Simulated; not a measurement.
Task: Ra3+, configuration [Hg] 6p5. All-electron calculation, scalar-relativistic Kohn-Sham, SCAN, spin-polarised, spherical densities, finite nucleus; open shells are filled with parallel spins first (spin-orbit coupling, left out, can overturn this in heavy ions); meta-GGA in the generalised Kohn-Sham scheme; Fermi nuclear charge, rms radius 5.7211 fm. Program: a radial shooting solver on a logarithmic mesh with Libxc functionals. Some entries of the table are withheld. Estimate them.

orbital,occ.,eigenvalue (eV),<1/r> (bohr^-1),<r> (bohr)
1s up,1,-104262.2,113.5,0.01456
1s down,1,-104262.1,113.5,0.01456
2s up,1,-19216.07,26.75,0.06118
2s down,1,-19216.05,26.75,0.06118
2p up,3,-16197.91,22.83,0.05639
2p down,3,-16197.88,22.83,0.05639
3s up,1,-4800.437,9.895,0.1577
3s down,1,-4800.412,9.895,0.1577
3p up,3,-3948.503,8.779,0.1610
3p down,3,-3948.474,8.779,0.1610
3d up,5,-3154.774,8.176,0.1464
3d down,5,-3154.741,8.176,0.1464
4s up,1,-1204.123,4.292,0.3437
4s down,1,-1204.090,4.292,0.3437
4p up,3,-924.1991,3.819,0.3683
4p down,3,-924.1693,3.819,0.3683
4d up,5,-623.4753,3.445,0.3841
4d down,5,-623.4331,3.445,0.3841
4f up,7,-299.7031,3.086,0.3878
4f down,7,-299.6439,3.086,0.3877
5s up,1,-270.4636,1.884,0.7328
5s down,1,-270.4432,1.883,0.7330
5p down,3,-187.0544,1.632,0.8250
5p up,3,-187.0418,1.632,0.8251
5d up,5,-94.7067,1.325,0.9942
5d down,5,-94.5976,1.327,0.9918
6s up,1,-59.5870,0.7843,1.660
6s down,1,-58.4269,0.7882,1.655
6p up,3,(1),(2),1.986
6p down,2,(3),(4),1.994

Result: 
(1) 6p up eigenvalue (eV): -39.9971
(2) 6p up <1/r> (bohr^-1): 0.6441
(3) 6p down eigenvalue (eV): -38.8844
(4) 6p down <1/r> (bohr^-1): 0.6414

The run behind this took 0.36 s (wall time) on one thread (processor not recorded).
